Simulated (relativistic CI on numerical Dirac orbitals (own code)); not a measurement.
# Radial parameters of Ts23+

Method of calculation: Dirac-Coulomb-Breit CI, separate exchange-only KLI orbitals for each configuration, a model potential for QED, unscaled Slater integrals (own radial code, finite nucleus).

Slater integrals F^k, G^k are unscaled and averaged over j, outside the closed core [Xe] 4f14 5d10 6p6; ζ comes from projecting the Hamiltonian with its Breit term on Σ l·s of the shell.

- 5f⁸6s²: F^2(5f,5f) = 176450, F^4(5f,5f) = 119760, F^6(5f,5f) = 90034, ζ(5f) = 23871 cm⁻¹; <r>(5f) = 0.5781, <r^2>(5f) = 0.381 (bohr units).
- 5f¹⁰: F^2(5f,5f) = 175250, F^4(5f,5f) = 118880, F^6(5f,5f) = 89342, ζ(5f) = 23409 cm⁻¹; <r>(5f) = 0.5823, <r^2>(5f) = 0.3866 (bohr units).
- 5f⁹6s: F^2(5f,5f) = 175850, F^4(5f,5f) = 119320, F^6(5f,5f) = 89688, ζ(5f) = 23639, G^3(5f,6s) = 68113 cm⁻¹; <r>(5f) = 0.5802, <r^2>(5f) = 0.3838, <r>(6s) = 0.7632, <r^2>(6s) = 0.6461 (bohr units).

Averages of the first 7 configurations, taken without configuration mixing, which lowers the lowest level and can move excited configurations by several eV; other configurations of the list can lie among them:

```
Configuration  Parity  States  Average energy above the lowest level (eV)
       5f⁸6s²    even    3003                                        32.7
         5f¹⁰    even    1001                                       118.4
        5f⁹6s     odd    4004                                        74.1
        5f⁹7s     odd    4004                                       376.1
     5f⁷6s²7s     odd    6864                                       296.9
    5f⁶6s²7s²    even    3003                                       571.8
       5f⁸7s²    even    3003                                       644.4
```

The run behind this took 2 s (wall time) on one thread (processor not recorded).
